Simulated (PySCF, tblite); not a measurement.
Isomers of C5H7N3, one GFN2-xTB conformer each. Single-point energies are computed at PBE0/pcSseg-1 (PySCF, gas phase, no added dispersion term), electronic only.

```
        SMILES  GFN2-xTB relative energy (kcal/mol)
    CCc1cnnnc1                                 29.6
C=Cc1n[nH]nc1C                                 19.4
   C=Cn1nncc1C                                 18.0
   C=Cn1ncnc1C                                  0.0
 C=Cc1cnn(C)n1                                 16.4
```

Conformers: `[CH3:1][CH2:2][c:3]1[cH:4][n:5][n:6][n:7][cH:8]1` with C1–C2–C3–C4 -89°; `[CH2:1]=[CH:2][c:3]1[n:4][nH:5][n:6][c:7]1[CH3:8]` with C1–C2–C3–N4 0°; `[CH2:1]=[CH:2][n:3]1[n:4][n:5][cH:6][c:7]1[CH3:8]` with C1–C2–N3–N4 0°; `[CH2:1]=[CH:2][n:3]1[n:4][cH:5][n:6][c:7]1[CH3:8]` with C1–C2–N3–N4 0°; `[CH2:1]=[CH:2][c:3]1[cH:4][n:5][n:6]([CH3:7])[n:8]1` with C1–C2–C3–C4 180°.

What does PBE0/pcSseg-1 give for the same structures?

```csv
SMILES,PBE0/pcSseg-1 E (Eh),PBE0/pcSseg-1 (kcal/mol),GFN2-xTB (kcal/mol),point group
C=Cn1ncnc1C,-358.51289,0.0,0.0,Cs
C=Cc1n[nH]nc1C,-358.49648,10.3,19.4,Cs
C=Cc1cnn(C)n1,-358.49008,14.3,16.4,near Cs
C=Cn1nncc1C,-358.48037,20.4,18.0,Cs
CCc1cnnnc1,-358.46509,30.0,29.6,Cs
```

Both levels put the same isomer lowest; measured from each level's own lowest isomer, the values differ by up to 9.1 kcal/mol (C=Cc1n[nH]nc1C: 19.4 against 10.3). As drawn, the lowest has a C=C bond outside aromatic rings, which the highest lacks.

Which frontier levels, dipoles and rotational constants go with these structures?

```json
{"SMILES": "C=Cn1ncnc1C", "HOMO (eV, PBE0/pcSseg-1)": "-7.12", "LUMO (eV)": "-0.96", "dipole (D)": "2.89", "A, B, C (MHz)": "3555, 2101, 1332"}
{"SMILES": "C=Cc1n[nH]nc1C", "HOMO (eV, PBE0/pcSseg-1)": "-6.78", "LUMO (eV)": "-0.87", "dipole (D)": "0.45", "A, B, C (MHz)": "3466, 1950, 1258"}
{"SMILES": "C=Cc1cnn(C)n1", "HOMO (eV, PBE0/pcSseg-1)": "-6.72", "LUMO (eV)": "-0.76", "dipole (D)": "0.69", "A, B, C (MHz)": "5326, 1504, 1182"}
{"SMILES": "C=Cn1nncc1C", "HOMO (eV, PBE0/pcSseg-1)": "-7.19", "LUMO (eV)": "-1.11", "dipole (D)": "4.73", "A, B, C (MHz)": "3420, 2133, 1324"}
{"SMILES": "CCc1cnnnc1", "HOMO (eV, PBE0/pcSseg-1)": "-7.02", "LUMO (eV)": "-1.69", "dipole (D)": "5.90", "A, B, C (MHz)": "4992, 1531, 1295"}
```

What happens when harmonic zero-point energies from GFN2-xTB frequencies are added?

| SMILES | ZPE (kcal/mol) | electronic (kcal/mol) | with ZPE (kcal/mol) |
| --- | --- | --- | --- |
| C=Cn1ncnc1C | 73.5 | 0.0 | 0.0 |
| C=Cc1n[nH]nc1C | 73.4 | 10.3 | 10.2 |
| C=Cc1cnn(C)n1 | 73.2 | 14.3 | 14.0 |
| C=Cn1nncc1C | 73.2 | 20.4 | 20.1 |
| CCc1cnnnc1 | 73.3 | 30.0 | 29.8 |

The zero-point energies span 0.3 kcal/mol. The order is unchanged.

Wall times with 15 atoms in the input, where recorded: PBE0/pcSseg-1 NMR shielding in PySCF (5 runs), 20 to 81 s each. They ran on one thread of Arm Neoverse V1 (where recorded). The times give a sense of scale. Some hosts were shared, so the times are rough.
